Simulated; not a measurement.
Molecule: CuH, charge 0, multiplicity 3. SMILES: [CuH]
Geometry from a B3LYP-D3(BJ)/def2-TZVP optimisation:
```xyz
2

Cu     0.0000     0.0000    -0.0533
H      0.0000     0.0000     1.5463
```
Charge 0, spin multiplicity 3. This triplet is an excited state; the ground state of CuH is a closed-shell singlet.

Property: vertical ionisation energy (to the doublet state of charge +1; each state is the SCF solution reached for its spin; for the doublet the Hartree-Fock reference is unstable and T1 is 0.037; for the triplet T1 is 0.086), in eV. Correlated levels leave the core frozen; radicals and triplets are spin-unrestricted; no spin-orbit term is included. The frozen core is the preceding noble-gas configuration, with the filled d and f shells of earlier blocks. No relativistic terms. 

```json
[
 {"level": "RI-HF/def2-TZVPPD", "program": "unnamed code", "vertical ionisation energy (eV)": "7.18"},
 {"level": "RI-HF/def2-QZVPPD", "program": "unnamed code", "vertical ionisation energy (eV)": "7.14"},
 {"level": "SVWN5/def2-TZVPD", "program": "unnamed code", "vertical ionisation energy (eV)": "7.26"},
 {"level": "PBE0/def2-TZVPD", "program": "unnamed code", "vertical ionisation energy (eV)": "7.07"},
 {"level": "wB97M-V/def2-TZVPD", "program": "unnamed code", "vertical ionisation energy (eV)": "6.90"},
 {"level": "wB97X-V/def2-TZVPD", "program": "unnamed code", "vertical ionisation energy (eV)": "6.88"},
 {"level": "CCSD(T)/def2-SVPD", "program": "unnamed code", "vertical ionisation energy (eV)": "6.50"},
 {"level": "CCSD(T)/def2-TZVPPD", "program": "unnamed code", "vertical ionisation energy (eV)": "6.76"},
 {"level": "CCSD(T)/def2-QZVPPD", "program": "unnamed code", "vertical ionisation energy (eV)": "6.82"}
]
```
